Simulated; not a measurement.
Results of a calculation; reference values are marked as such.
Exchange energies: the exact (Fock) value of the Kohn-Sham orbitals and density-functional approximations, in hartree. Species: Rn3+ [Hg] 6p3; Te+ [Kr] 4d10 5s2 5p3; H 1s1; Lu+ [Xe] 4f14 6s2. Code: a radial shooting solver on a logarithmic mesh with Libxc functionals. Model: non-relativistic Kohn-Sham, exchange-only LDA, spin-polarised, spherical densities, point nucleus. Every spin shell is full or empty, so the densities are truly spherical. Functionals are evaluated on that one density, not self-consistently.

| functional | Rn3+ | Te+ | H | Lu+ |
|---|---|---|---|---|
| exact | -386.368 | -168.438 | -0.294561 | -282.090 |
| LDA | -372.01 | -160.39 | -0.25324 | -271.37 |
| PBE | -384.94 | -167.72 | -0.28972 | -281.78 |
| PW86 | -384.64 | -168.08 | -0.29504 | -281.83 |
| OPTX | -393.89 | -170.57 | -0.29374 | -287.68 |
| AM05 | -372.73 | -160.92 | -0.26274 | -271.99 |
| G96 | -388.06 | -169.03 | -0.29435 | -284.04 |
| APBE | -387.14 | -168.94 | -0.29435 | -283.55 |
| revTPSS | -382.79 | -166.88 | -0.29512 | -280.15 |
| SCAN | -386.44 | -168.71 | -0.29523 | -282.81 |
| r2SCAN | -385.52 | -168.25 | -0.29523 | -282.12 |
| TASK | -379.48 | -164.71 | -0.29523 | -277.01 |
| MVS | -386.53 | -168.54 | -0.29530 | -282.69 |

Timing: 4 timed runs behind this needed 0.05 to 0.25 s of wall time each, on one thread (processor not recorded).
